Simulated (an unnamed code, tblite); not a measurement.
Removing an electron: Al(OMe2)H3 (C₂H₉AlO). The state is a singlet with charge 0. Geometry: PBE0-D4/def2-SVP. The unnamed code, gas phase; energy differences of separate SCF runs; the oxidised species was run as a doublet alone.

```xyz
13

Al   -0.3676   -0.0484    1.8103
O    -0.1574   -0.1864   -0.1775
C     0.9823   -0.8437   -0.7092
C    -0.6713    0.8541   -0.9942
H     1.2565   -1.6372   -0.0030
H     1.8199   -0.1353   -0.8203
H     0.7313   -1.2845   -1.6865
H     0.0778    1.6534   -1.1182
H    -0.9523    0.4465   -1.9779
H    -1.5606    1.2518   -0.4897
H    -1.9133    0.3764    1.8528
H     0.7107    1.1037    2.1215
H     0.0440   -1.5505    2.1920
```

The xTB rows come from tblite. HOMO above LUMO, or a gap near zero within one spin, warns that the state may not be the lowest or that an electron is smeared out.

Task: Estimate orbital energies and vertical ionisation energies at: GFN1-xTB; GFN2-xTB; r2SCAN-D4/def2-TZVP; PBE0-D4/def2-TZVP.

Result: 
```tsv
level	−HOMO (eV)	vertical IE (eV)	−LUMO (eV)	HOMO–LUMO gap (eV)	remarks
GFN1-xTB	11.06	14.24	4.61	6.45	–
GFN2-xTB	10.27	13.41	3.94	6.33	–
r2SCAN-D4/def2-TZVP	6.42	9.45	0.26	6.16	gap within one spin near zero (+1 doublet)
PBE0-D4/def2-TZVP	7.37	9.66	-0.15	7.52	–
```

Run but left out: PBE-D4/def2-TZVP (charge +1 doublet: an occupied level 0.17 eV above an empty one).  Raw xTB energy differences between charge states are shifted by several eV; the methods need an empirical correction for them.

Wall time of the runs with 13 atoms in the input: PBE0-D4/def2-TZVP single point in the unnamed code (2 runs), 3.1 to 7.5 s each on 4 threads; r2SCAN-D4/def2-TZVP single point in the unnamed code (2 runs), 6 to 11 s each on 4 threads. They ran on Arm Neoverse N1. Each time covers all that its run computed. The hosts were shared, and the unnamed code was a development build.
